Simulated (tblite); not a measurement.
Species: C6H11F3P (charge +1).
Z-matrix (Å and degrees, GFN2-xTB geometry), rows numbered from 1:
```
C 
C   1  1.5291
P   2  1.8162  1  110.33
C   3  1.8279  2  124.97  1   175.75
C   4  1.5517  3   89.98  2  -135.93
C   5  1.5527  4   98.18  3    15.12
C   6  1.5195  3  109.66  2    23.84
F   7  1.3195  6  113.57  3   164.30
F   7  1.3491  6  109.65  3    43.52
F   7  1.3373  6  110.64  3   -73.08
H   1  1.0870  2  109.09  3   177.09
H   1  1.0887  2  111.44  3    58.04
H   1  1.0878  2  111.47  3   -63.90
H   2  1.0964  1  111.05  3  -117.73
H   2  1.0940  1  111.67  3   121.51
H   3  1.3815  2  109.11  1   -50.15
H   4  1.0916  3  111.72  2   -21.27
H   4  1.0888  3  116.52  2   104.83
H   5  1.0885  4  111.98  3  -101.38
H   5  1.0892  4  113.95  3   135.44
H   6  1.0916  3  118.89  2  -102.12
```

Level: GFN2-xTB in tblite, geometry and Hessian alike; calculated harmonic values, unscaled, isolated species. Against measured fundamentals such values can be off by several per cent, at times by over 20. Modes of hydrogen on phosphorus can be 10 to 20 % off. One conformer, not necessarily the lowest.

Harmonic wavenumbers (cm⁻¹): 48.6, 76.0, 94.2, 122.0, 146.9, 183.4, 203.1, 244.8, 278.8, 324.3, 359.9, 467.3, 481.6, 540.5, 578.6, 673.4, 705.5, 735.7, 745.1, 794.7, 798.4, 833.1, 880.0, 927.3, 981.1, 995.7, 997.7, 1005.8, 1026.0, 1051.6, 1068.2, 1094.1, 1134.5, 1141.1, 1164.6, 1178.0, 1178.6, 1215.8, 1254.2, 1265.5, 1381.5, 1394.1, 1416.7, 1459.0, 1465.2, 1473.5, 2389.7, 2917.9, 2949.8, 2974.9, 2977.0, 3004.9, 3019.5, 3026.5, 3033.6, 3050.4, 3061.9.

A = 1485, B = 1064, C = 750.0 MHz; mass 171.055 u (most abundant isotopes); point group C1, symmetry number 1.

**Question.** Zero-point energy?

**Answer.** Half the sum of the wavenumbers: 34996 cm⁻¹ = 418.64 kJ/mol.

**Question.** Entropy at 400 K, 1 bar (ideal gas, RRHO, classical rotation)?

**Answer.** Translation 179.09, rotation 129.12, vibration 193.88: S = 502.1 J/(mol K).

**Question.** And Cp and H(400 K) − H(0)?

**Answer.** Cp = 234.72 J/(mol K), of which vibrations give 201.46 (their classical limit is 57 R = 473.9); H(400 K) − H(0) = 53.90 kJ/mol without the zero-point energy, 40.60 from vibrations.

**Question.** How do the functions run with temperature in this model?

**Answer.** 
```csv
T (K),S (J/(mol K)),Cp (J/(mol K)),H − H(0) (kJ/mol),G − H(0) (kJ/mol),ln q(vib)
50,253.0,58.8,2.14,-10.51,0.53
100,303.0,87.4,5.83,-24.47,1.91
298.15,440.7,184.4,32.50,-98.90,8.00
373.15,486.2,222.2,47.77,-133.67,10.29
500,559.0,275.8,79.50,-200.02,14.15
750,685.5,346.7,158.06,-356.06,21.51
1000,791.7,391.0,250.66,-541.08,28.34
```

q(vib) and H(0) count from the zero-point level.

**Question.** What must be added to the electronic energy to get the Gibbs energy at 400 K and 1 bar?

**Answer.** ZPE + [H(400 K) − H(0)] − T·S = 418.64 + 53.90 − 200.84 = 271.70 kJ/mol.

Hindered rotation and anharmonicity are outside this model. Other conformers, if any are populated, would add a mixing term that is left out. The structure is chiral; the term R ln 2 for an equal mix with its mirror image is left out.
